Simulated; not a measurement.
Born–Oppenheimer molecular dynamics of FGe2H5 (8 atoms, charge 0, multiplicity 1). It starts from a relaxed structure.

The calculation used an electronic-structure code, RHF/def2-SVP.

```yaml
ensemble: NVE (Milne-controlled integrator)
time_step: 0.5 fs
steps_asked: 150
starting_velocities_drawn_for: 50 K
seed: 334141
```

Frames 0.5 fs apart, positions in Å, forces in eV/Å.

Velocities at 35 fs (Å/ps):

```
Ge 0.15 0.18 -0.03
F -0.18 -0.09 -0.33
Ge -0.04 -0.16 0.03
H -0.63 -5.17 -4.17
H 8.04 3.87 3.94
H -10.36 4.87 -5.53
H -4.53 3.30 5.19
H 3.28 -6.46 6.25
```

```xyz
8
Properties=species:S:1:pos:R:3:forces:R:3 time_fs=35 energy_less_start_eV=0.015 T=31
Ge -0.030 0.023 -0.060 0.16 -0.29 -0.47
F 0.000 -0.395 1.616 -0.05 0.05 0.29
Ge 2.306 0.002 -0.811 0.14 0.50 0.04
H 2.922 -1.376 -0.626 0.05 -0.19 0.02
H 2.387 0.402 -2.302 -0.03 -0.05 0.18
H 3.100 1.034 0.031 -0.14 -0.21 -0.20
H -0.693 1.384 -0.208 -0.10 0.17 0.12
H -0.879 -1.060 -0.735 -0.03 0.03 0.02
8
Properties=species:S:1:pos:R:3:forces:R:3 time_fs=35.5 energy_less_start_eV=0.013 T=33
Ge -0.030 0.023 -0.060 0.14 -0.27 -0.47
F -0.001 -0.395 1.616 -0.04 0.05 0.30
Ge 2.306 0.002 -0.811 0.13 0.45 0.03
H 2.922 -1.379 -0.628 0.03 -0.15 0.02
H 2.391 0.404 -2.300 -0.04 -0.05 0.15
H 3.095 1.037 0.028 -0.10 -0.19 -0.16
H -0.696 1.386 -0.205 -0.08 0.12 0.11
H -0.877 -1.063 -0.732 -0.04 0.04 0.01
8
Properties=species:S:1:pos:R:3:forces:R:3 time_fs=36 energy_less_start_eV=0.011 T=35
Ge -0.030 0.023 -0.060 0.11 -0.23 -0.47
F -0.001 -0.395 1.616 -0.03 0.05 0.30
Ge 2.306 0.002 -0.811 0.11 0.38 0.02
H 2.922 -1.382 -0.630 0.02 -0.10 0.03
H 2.395 0.406 -2.297 -0.05 -0.05 0.12
H 3.089 1.038 0.025 -0.06 -0.16 -0.12
H -0.698 1.388 -0.202 -0.05 0.07 0.11
H -0.876 -1.066 -0.729 -0.04 0.05 0.00
8
Properties=species:S:1:pos:R:3:forces:R:3 time_fs=36.5 energy_less_start_eV=0.010 T=36
Ge -0.030 0.023 -0.060 0.08 -0.20 -0.46
F -0.001 -0.395 1.616 -0.03 0.05 0.31
Ge 2.306 0.002 -0.811 0.10 0.30 0.01
H 2.922 -1.386 -0.632 0.00 -0.05 0.03
H 2.399 0.408 -2.294 -0.06 -0.05 0.08
H 3.083 1.040 0.021 -0.02 -0.13 -0.07
H -0.701 1.390 -0.199 -0.03 0.02 0.10
H -0.875 -1.069 -0.726 -0.04 0.06 0.00
8
Properties=species:S:1:pos:R:3:forces:R:3 time_fs=37 energy_less_start_eV=0.010 T=37
Ge -0.030 0.023 -0.061 0.05 -0.16 -0.45
F -0.001 -0.395 1.616 -0.02 0.05 0.31
Ge 2.306 0.002 -0.811 0.08 0.21 0.01
H 2.922 -1.389 -0.634 -0.02 0.01 0.03
H 2.402 0.409 -2.291 -0.06 -0.04 0.04
H 3.078 1.041 0.018 0.03 -0.09 -0.02
H -0.704 1.392 -0.195 0.00 -0.03 0.10
H -0.873 -1.072 -0.723 -0.05 0.07 -0.01
8
Properties=species:S:1:pos:R:3:forces:R:3 time_fs=37.5 energy_less_start_eV=0.011 T=35
Ge -0.030 0.023 -0.061 0.02 -0.13 -0.44
F -0.001 -0.395 1.616 -0.01 0.05 0.31
Ge 2.306 0.002 -0.811 0.05 0.12 0.00
H 2.922 -1.393 -0.636 -0.03 0.06 0.03
H 2.406 0.411 -2.288 -0.07 -0.04 -0.01
H 3.072 1.042 0.014 0.08 -0.05 0.04
H -0.706 1.395 -0.192 0.02 -0.08 0.09
H -0.872 -1.075 -0.719 -0.05 0.07 -0.02
8
Properties=species:S:1:pos:R:3:forces:R:3 time_fs=38 energy_less_start_eV=0.013 T=33
Ge -0.030 0.024 -0.061 -0.01 -0.09 -0.43
F -0.001 -0.395 1.616 0.00 0.05 0.31
Ge 2.306 0.002 -0.811 0.03 0.03 -0.01
H 2.921 -1.396 -0.638 -0.05 0.11 0.04
H 2.409 0.412 -2.285 -0.07 -0.03 -0.06
H 3.066 1.042 0.010 0.12 -0.01 0.09
H -0.709 1.397 -0.188 0.05 -0.13 0.08
H -0.871 -1.077 -0.716 -0.06 0.08 -0.03
8
Properties=species:S:1:pos:R:3:forces:R:3 time_fs=38.5 energy_less_start_eV=0.016 T=30
Ge -0.029 0.024 -0.061 -0.04 -0.06 -0.41
F -0.001 -0.395 1.616 0.00 0.05 0.31
Ge 2.306 0.002 -0.811 0.01 -0.05 -0.02
H 2.921 -1.399 -0.639 -0.07 0.15 0.04
H 2.412 0.413 -2.282 -0.08 -0.03 -0.10
H 3.061 1.043 0.006 0.17 0.03 0.14
H -0.712 1.399 -0.183 0.07 -0.17 0.07
H -0.870 -1.079 -0.713 -0.06 0.09 -0.04
8
Properties=species:S:1:pos:R:3:forces:R:3 time_fs=39 energy_less_start_eV=0.018 T=26
Ge -0.029 0.024 -0.061 -0.06 -0.04 -0.39
F -0.001 -0.395 1.616 0.01 0.05 0.31
Ge 2.306 0.002 -0.811 -0.01 -0.13 -0.02
H 2.920 -1.402 -0.641 -0.08 0.19 0.04
H 2.415 0.414 -2.279 -0.08 -0.02 -0.14
H 3.056 1.044 0.003 0.21 0.07 0.19
H -0.714 1.400 -0.179 0.08 -0.20 0.06
H -0.869 -1.082 -0.710 -0.06 0.09 -0.05
8
Properties=species:S:1:pos:R:3:forces:R:3 time_fs=39.5 energy_less_start_eV=0.021 T=22
Ge -0.029 0.024 -0.061 -0.08 -0.03 -0.37
F -0.001 -0.395 1.616 0.02 0.05 0.31
Ge 2.306 0.002 -0.811 -0.03 -0.18 -0.03
H 2.920 -1.404 -0.642 -0.09 0.22 0.04
H 2.418 0.415 -2.277 -0.09 -0.02 -0.18
H 3.052 1.044 0.001 0.24 0.10 0.23
H -0.716 1.401 -0.175 0.10 -0.23 0.05
H -0.869 -1.083 -0.708 -0.07 0.09 -0.06
8
Properties=species:S:1:pos:R:3:forces:R:3 time_fs=40 energy_less_start_eV=0.024 T=19
Ge -0.029 0.024 -0.061 -0.10 -0.02 -0.35
F -0.001 -0.395 1.616 0.03 0.05 0.30
Ge 2.306 0.002 -0.811 -0.05 -0.23 -0.04
H 2.919 -1.406 -0.643 -0.09 0.24 0.05
H 2.421 0.416 -2.275 -0.09 -0.02 -0.20
H 3.048 1.046 -0.002 0.27 0.12 0.26
H -0.718 1.401 -0.170 0.11 -0.24 0.04
H -0.868 -1.085 -0.705 -0.07 0.10 -0.06
8
Properties=species:S:1:pos:R:3:forces:R:3 time_fs=40.5 energy_less_start_eV=0.026 T=16
Ge -0.029 0.024 -0.061 -0.11 -0.02 -0.32
F -0.002 -0.395 1.617 0.03 0.04 0.30
Ge 2.306 0.002 -0.811 -0.07 -0.25 -0.04
H 2.918 -1.407 -0.645 -0.09 0.25 0.05
H 2.423 0.417 -2.274 -0.10 -0.02 -0.22
H 3.045 1.047 -0.003 0.29 0.13 0.28
H -0.720 1.401 -0.165 0.11 -0.24 0.03
H -0.868 -1.087 -0.702 -0.07 0.10 -0.07
```

Of the whole run (75 fs, mean temperature of the second half 25 K): The conserved energy stayed within 0.00063 meV per atom of its start (net change -0.00025 meV per atom), so the integration is sound. Over the second half the temperature averaged 0.49 of the 50 K drawn at the start: a run that starts near a minimum puts about half its kinetic energy into the potential. A run of 0.075 ps of so small a system gives no equilibrium averages.

The run took 7.3 min on 1 thread of Arm Neoverse V1, with other jobs on the host, peak memory 0.22 GiB.
